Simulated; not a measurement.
Pu48+, 46 electrons, occupied as [Ar] 3d10 4s2 4p4 4d10 5d2 (not the ground configuration). All-electron calculation, Dirac Kohn-Sham, PBE, spin-unpolarised, spherical densities, point nucleus; open shells are shared between the two j in proportion to 2j + 1. Program: a radial shooting solver on a logarithmic mesh with Libxc functionals.

Unscreened Slater integrals over Kohn-Sham orbitals (eV). Large and small components are both included.

integral          value
F0(5d5/2,5d5/2)  43.681
F2(5d5/2,5d5/2)  22.559
F4(5d5/2,5d5/2)  15.696
F0(5d5/2,5d3/2)  44.069
F2(5d5/2,5d3/2)  22.727
G2(5d5/2,5d3/2)  22.615
G4(5d5/2,5d3/2)  15.743
F0(5d5/2,4d5/2)  52.929
F2(5d5/2,4d5/2)  18.763
F4(5d5/2,4d5/2)  10.128
G0(5d5/2,4d5/2)  4.7221
G2(5d5/2,4d5/2)  5.8711
G4(5d5/2,4d5/2)  5.1230
F0(5d5/2,4d3/2)  53.246
F2(5d5/2,4d3/2)  18.518
G2(5d5/2,4d3/2)  5.8593
G4(5d5/2,4d3/2)  5.0742
F0(5d3/2,5d3/2)  44.475
F2(5d3/2,5d3/2)  22.934
F0(5d3/2,4d5/2)  53.667
F2(5d3/2,4d5/2)  19.237
G2(5d3/2,4d5/2)  5.8636
G4(5d3/2,4d5/2)  5.1682
F0(5d3/2,4d3/2)  53.996
F2(5d3/2,4d3/2)  18.988
G0(5d3/2,4d3/2)  4.8584
G2(5d3/2,4d3/2)  5.9677
F0(4d5/2,4d5/2)  78.929
F2(4d5/2,4d5/2)  40.040
F4(4d5/2,4d5/2)  27.272
F0(4d5/2,4d3/2)  79.917
F2(4d5/2,4d3/2)  40.414
G2(4d5/2,4d3/2)  40.042
G4(4d5/2,4d3/2)  27.290
F0(4d3/2,4d3/2)  80.964
F2(4d3/2,4d3/2)  40.891

Run time: the run behind this took 0.11 s (wall time) on one thread of AMD EPYC 7R43. The host was shared with other jobs, which can slow a run.
